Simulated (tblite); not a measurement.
Species: C7H6FO (doublet state).
Numbering: `[OH:1][CH2:2][c:3]1[cH:4][c:5][cH:6][cH:7][c:8]1[F:9]` (hydrogens: H10 on O1; H11, H12 on C2; H13 on C4; H14 on C6; H15 on C7)

Cartesian coordinates in Å at the GFN2-xTB level; atoms count from 1:
```xyz
15
C7H6FO angstrom
O     -2.7309   -0.6602   -0.0559
C     -1.8450    0.3883   -0.3431
C     -0.3914    0.0313   -0.1441
C      0.0357   -1.2988   -0.1469
C      1.3631   -1.5432    0.0329
C      2.3277   -0.5965    0.2136
C      1.9166    0.7344    0.2104
C      0.5745    1.0149    0.0356
F      0.1827    2.3122    0.0459
H     -2.6434   -0.8998    0.8738
H     -2.0139    0.6359   -1.3970
H     -2.0797    1.2816    0.2546
H     -0.6899   -2.0835   -0.2993
H      3.3668   -0.8480    0.3531
H      2.6226    1.5393    0.3444
```

Level: GFN2-xTB in tblite, geometry and Hessian alike; calculated harmonic values, unscaled, isolated species. This tight-binding method is rough: wavenumbers can miss measured ones by several per cent, in bad cases by 10 to 20. One conformer, not necessarily the lowest. Open shells enter through the occupations alone, without spin polarisation, and single modes of such species can be off by tens of per cent.

Harmonic wavenumbers (cm⁻¹): 57.1, 146.2, 187.2, 253.0, 304.8, 354.4, 394.0, 470.9, 484.2, 499.8, 551.2, 632.6, 771.5, 786.9, 793.7, 858.5, 887.7, 941.6, 1058.9, 1078.0, 1105.5, 1153.2, 1154.6, 1196.5, 1230.1, 1267.9, 1313.9, 1336.8, 1405.1, 1433.9, 1454.4, 1520.2, 1609.0, 2874.7, 2945.5, 3082.5, 3090.5, 3099.1, 3539.7.

A = 2608, B = 1491, C = 964.4 MHz; mass 125.040 u (most abundant isotopes); point group C1, symmetry number 1; spin multiplicity 2.

**Question.** What is the zero-point energy?

**Answer.** ½Σν̃ = 23663 cm⁻¹ = 283.07 kJ/mol.

**Question.** What is S at 298.15 K and 1 bar for an ideal gas of classical rigid rotors and harmonic oscillators?

**Answer.** Translation 169.08, rotation 120.67, vibration 81.23, spin (R ln 2) 5.76: S = 376.7 J/(mol K).

**Question.** And Cp and H(298.15 K) − H(0)?

**Answer.** Cp = 135.01 J/(mol K), of which vibrations give 101.75 (their classical limit is 39 R = 324.3); H(298.15 K) − H(0) = 23.80 kJ/mol without the zero-point energy, 13.88 from vibrations.

**Question.** Blend soft modes into free rotors: weight 1/[1 + (100 cm⁻¹/ν̃)⁴] for the oscillator and the rest for a rotor with moment μB/(μ + B), μ = h/(8π²ν), B = 10⁻⁴⁴ kg m². What vibrational entropy results?

**Answer.** 76.79 J/(mol K) in place of 81.23, which changes −T·S at 298.15 K by +1.32 kJ/mol.

**Question.** Which modes carry the vibrational entropy at 298.15 K?

**Answer.** 57.1 cm⁻¹: 19.06; 146.2 cm⁻¹: 11.39; 187.2 cm⁻¹: 9.44; 253.0 cm⁻¹: 7.15; 304.8 cm⁻¹: 5.82; 354.4 cm⁻¹: 4.80 J/(mol K); the other 33 give 23.58 together.

Hindered rotation and anharmonicity are outside this model. Other conformers, if any are populated, would add a mixing term that is left out. The structure is chiral; the term R ln 2 for an equal mix with its mirror image is left out.

Run time: the GFN2-xTB harmonic vibrations run behind this (15 atoms in its input) took 0.46 s (wall time) on one thread of Arm Neoverse V1, with a peak memory of 0.18 GiB. The host was shared, so the time is rough.
